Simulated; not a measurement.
Program: an electronic-structure code.

input.yaml

```yaml
crystal:
  periodic: [false, false, false]
  atoms:
    - { symbol: B, position_ang: [0.046658, 0.377719, -0.008289] }
    - { symbol: Cl, position_ang: [-0.057558, 0.729351, 1.715374] }
    - { symbol: Cl, position_ang: [1.585075, 0.494491, -0.834615] }
    - { symbol: Cl, position_ang: [-1.432271, 0.102098, -0.92112] }
    - { symbol: S, position_ang: [0.322519, -2.853259, 0.661642] }
    - { symbol: H, position_ang: [-0.971548, -2.821717, 0.241959] }
    - { symbol: H, position_ang: [-0.010675, -2.277584, 1.848451] }
magnetization:
  spin_polarized: true
  initial_magnetization: 1
basis:
  gaussian: { orbitals: def2-SVP }
hamiltonian:
  xc: pbe
  dispersion: d4
neb:
  order_check: false
  images: 5
  f_tol: 0.05
  max_iterations: 8
  max_displacement: 0.5
  optimiser: fire
  final_atoms:
    - { symbol: B, position_ang: [0.11329854, -0.64864633, -0.61470005] }
    - { symbol: Cl, position_ang: [-0.16276709, 0.04271134, 2.89639604] }
    - { symbol: Cl, position_ang: [1.57418555, 0.29165575, -0.85140032] }
    - { symbol: Cl, position_ang: [-1.45394765, -0.01399864, -1.08462057] }
    - { symbol: S, position_ang: [0.31103841, -2.30514163, 0.10971247] }
    - { symbol: H, position_ang: [-1.01403585, -2.62523677, 0.1068831] }
    - { symbol: H, position_ang: [0.11442809, -0.99024472, 2.14113133] }
  initial_path:
    images:
      - { positions_ang: [[0.046658, 0.377719, -0.008289], [-0.057558, 0.729351, 1.715374], [1.585075, 0.494491, -0.834615], [-1.432271, 0.102098, -0.92112], [0.322519, -2.853259, 0.661642], [-0.971548, -2.821717, 0.241959], [-0.010675, -2.277584, 1.848451]] }
      - { positions_ang: [[0.03177514, 0.25281083, -0.00306104], [-0.03958338, 0.48129892, 1.88268799], [1.59510933, 0.332529, -0.86256785], [-1.49031713, 0.07218692, -0.92297011], [0.244801, -2.59514125, 0.66825267], [-0.86999203, -2.84164993, 0.10095523], [0.01040706, -1.95093548, 1.8401051]] }
      - { positions_ang: [[0.01689228, 0.12790266, 0.00216691], [-0.02160875, 0.23324684, 2.05000199], [1.60514366, 0.17056699, -0.89052069], [-1.54836326, 0.04227584, -0.92482022], [0.16708301, -2.3370235, 0.67486335], [-0.76843606, -2.86158287, -0.04004854], [0.03148912, -1.62428696, 1.83175919]] }
      - { positions_ang: [[0.00200942, 0.00299449, 0.00739487], [-0.00363413, -0.01480524, 2.21731598], [1.615178, 0.00860499, -0.91847354], [-1.60640938, 0.01236475, -0.92667032], [0.08936501, -2.07890575, 0.68147402], [-0.6668801, -2.8815158, -0.18105231], [0.05257118, -1.29763844, 1.82341329]] }
      - { positions_ang: [[0.03910579, -0.21421912, -0.1999701], [-0.05667845, 0.00436695, 2.443676], [1.60151385, 0.10295524, -0.8961158], [-1.5555888, 0.00357696, -0.97932041], [0.16325614, -2.15431771, 0.49088684], [-0.78259868, -2.79608946, -0.08507384], [0.07319015, -1.19517387, 1.9293193]] }
      - { positions_ang: [[0.07620217, -0.43143272, -0.40733507], [-0.10972277, 0.02353915, 2.67003602], [1.5878497, 0.1973055, -0.87375806], [-1.50476823, -0.00521084, -1.03197049], [0.23714728, -2.22972967, 0.30029965], [-0.89831727, -2.71066311, 0.01090463], [0.09380912, -1.09270929, 2.03522531]] }
      - { positions_ang: [[0.11329854, -0.64864633, -0.61470005], [-0.16276709, 0.04271134, 2.89639604], [1.57418555, 0.29165575, -0.85140032], [-1.45394765, -0.01399864, -1.08462057], [0.31103841, -2.30514163, 0.10971247], [-1.01403585, -2.62523677, 0.1068831], [0.11442809, -0.99024472, 2.14113133]] }
```

Launched with:

```bash
$ dft run input.yaml --threads 2 --pin off --max-ram 3072MiB --backend cpu --events-out ev --progress --plain --runs-dir out
```

Does this input run?

The input was rejected before any iteration.

```
Error: a molecule whose nuclei and cores have a total charge of 74 cannot have a net charge of 0 together with 1 unpaired electrons
```

The PBE-D4/def2-SVP path search behind this (7 atoms in its input) lasted 0.04 s of wall time on 2 threads of Intel Xeon Platinum 8259CL (Skylake/Cascade Lake). The host was shared, and the program was a development build.
